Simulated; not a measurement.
`[OH][Zn][N]([SiH3])[SiH3]` + `F[Si](Cl)(Br)Br` → `[SiH3][N]([SiH3])[Zn][Cl]` + `O[Si](F)(Br)Br`  (redistribution)

Computed with an electronic-structure code on PBE0-D4/def2-TZVP structures; ΔE is electronic, products minus reactants. CCSD(T)/CBS is the MP2 limit (def2-TZVPP, def2-QZVPP) plus CCSD(T) − MP2 in def2-TZVPP, frozen cores. Functionals use def2-TZVPP. For Br outer-core shells are correlated without core-valence functions, which leaves a few kJ/mol of doubt a bond. Scalar relativity is left out up to krypton. Each species was taken in one conformer, which may not be the lowest.

Task: Is it downhill or uphill in electronic energy at CCSD(T)/CBS, and by how much? (Estimate.)

Result: The calculation gave: Downhill: ΔE = -113.4 kJ/mol.

Task: What do these levels give: PBE0-D4, B2PLYP, revPBE, MP2/def2-QZVPP, SCS-MP2/def2-QZVPP, HF/CBS(def2)? (Best estimate.)

Result: the program gave: PBE0-D4 -111.1, B2PLYP -111.6, revPBE -98.2, MP2/def2-QZVPP -106.7, SCS-MP2/def2-QZVPP -110.1, HF/CBS(def2) -147.3 kJ/mol.

Largest T1 diagnostic among the species: 0.016.

Leaving LDA and LC-ωPBE aside and taking each functional with its dispersion term where it has one, the values, not all of them listed here, spread over 28.8 kJ/mol, from BHLYP-D4 to revPBE-D4. LDA lies −3.3 kJ/mol from PBE without D4. From PBE to PBE0 (25 % exact exchange), in def2-TZVPP and without D4, ΔE moves by −13.3 kJ/mol.

Wall-clock times of runs on species here (5 to 12 atoms): revPBE-D4/def2-TZVPP single point (4 runs), 1.2 to 2.8 s each; PBE0-D4/def2-TZVPP single point (4 runs), 2.1 to 6.5 s each; MP2/def2-QZVPP single point (2 runs), 17 to 18 s each; CCSD(T)/def2-TZVPP single point (2 runs), 2.8 min each. They ran on 4 threads of various AMD EPYC, Arm Neoverse and Intel Xeon processors. The hosts were shared with other jobs. The program was a development build.
